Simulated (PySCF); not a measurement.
Gas-phase reaction: 4 Ga(CH3)3 = 4 GaH3 + 3 C4H8 (1-butene)

Energies from PySCF, thermal terms from the rigid-rotor harmonic-oscillator model, ideal gas at 1 bar. † marks an energy on the PBE0/def2-TZVP geometry and frequencies. CCSD(T) freezes the core. All species are closed-shell singlets. Ga: all electrons, no relativistic terms. GaH3: computed as isolated molecules; such fragments, hydroxides, amides, oligomers or adducts are transient or little studied in the gas. CCSD(T) isn't extrapolated to the basis-set limit.

M06-2X/def2-TZVP† gives ΔH°(298 K) = 691 kJ.

Task: What do CCSD(T)/def2-SVP†, HF/def2-TZVP†, PBE0/def2-SVP† give?

Result: CCSD(T)/def2-SVP†: 520 kJ; HF/def2-TZVP†: 468 kJ; PBE0/def2-SVP†: 606 kJ. For scale, ΔH°(298 K) is 691 kJ at this level, 624 kJ at ωB97M-V/def2-TZVP†, and runs from 467 to 717 kJ over the 18 levels computed.
